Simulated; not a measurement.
The indium ion In4+, 45 electrons, occupied as [Kr] 4d8.75 5p0.25 (fractional occupations, a model configuration). Method: scalar-relativistic Kohn-Sham, HCTH/407, spin-polarised, spherical densities, finite nucleus; open shells are filled with parallel spins first (spin-orbit coupling, left out, can overturn this in heavy ions); Fermi nuclear charge, rms radius 4.6156 fm; computed with a radial shooting solver on a logarithmic mesh with Libxc functionals.

Normalised radial functions P(r) = r R(r), r in bohr:

```
   r/bohr * 4d up, o 4d down (the largest magnitude, 1.01, reaches the edge; | marks zero, & curves that meet)
 0.001802                             &
 0.002753                             &
 0.004207                             &
 0.006428                             &
 0.009822                             &
  0.01501                             &
  0.02293                             &
  0.03505                             |&
  0.05355                             | &
  0.08183                             |     &
    0.125                             |         &
   0.1911                             |             &
    0.292                             |          &
   0.4461                        &    |
   0.6817      &                      |
    1.042  &                          |
    1.592             &               |
    2.432                        &    |
    3.717                            &|
     5.68                             &
```

4d up: eigenvalue -68.189 eV, 1 radial node at r = 0.400 bohr, <r> = 1.09 bohr, 90 % of the charge inside 1.67 bohr. 4d down: eigenvalue -66.919 eV, 1 radial node at r = 0.400 bohr, <r> = 1.10 bohr, 90 % of the charge inside 1.68 bohr.

Run time: the calculation behind this took 0.36 s (wall time) on one thread (processor not recorded).
